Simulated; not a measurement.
Born–Oppenheimer molecular dynamics of Cl$_{3}$HSn (5 atoms, charge 0, multiplicity 1). It starts at the highest image of a converged band. Of that band: Neighbouring images differ by up to 1.3 eV, so the band resolves the path poorly. A vibrational analysis at the climbing image gives one clearly imaginary mode, 900i cm⁻¹: a first-order saddle point.

Method: RKS PBE-D4/def2-SVPD.

```yaml
ensemble: NVE (velocity Verlet)
time_step: 0.5 fs
steps_asked: 200
starting_velocities_drawn_for: 100 K
seed: 4040
```

First frame:

```xyz
5
Properties=species:S:1:pos:R:3
Sn -0.269 0.004 0.413
H 0.924 0.005 1.741
Cl 2.336 -0.012 0.413
Cl -0.903 1.897 -0.883
Cl -0.926 -1.894 -0.862
```

(1) How far do the bonds stretch over the last three quarters of this one trajectory? (Pairs bonded in most of those frames.)

Answers

(1) 
```tsv
bond	mean (Å)	spread (Å)	shortest	longest
Sn1–Cl4	2.497	0.096	2.32	2.60
Sn1–Cl5	2.464	0.050	2.38	2.52
H2–Cl3	1.362	0.128	1.16	1.54
```

Mean temperature of the second half: 2581 K. The conserved energy stayed within 1.2 meV per atom of its start (net change 0.035 meV per atom), so the integration is sound. The kinetic energy rose, since the run started high on the potential surface and went downhill. It ends in pieces (Cl2Sn + ClH), so much of that is their flight and rotation, not heat. A run of 0.1 ps of so small a system gives no equilibrium averages. The orbitals stay closed-shell, which can raise the energy where a bond breaks towards radicals; this wasn't checked here.

The run took 2.9 min on 4 threads of Intel(R) Xeon(R) Platinum 8488C (Sapphire Rapids), on a shared host, peak memory 0.21 GiB.
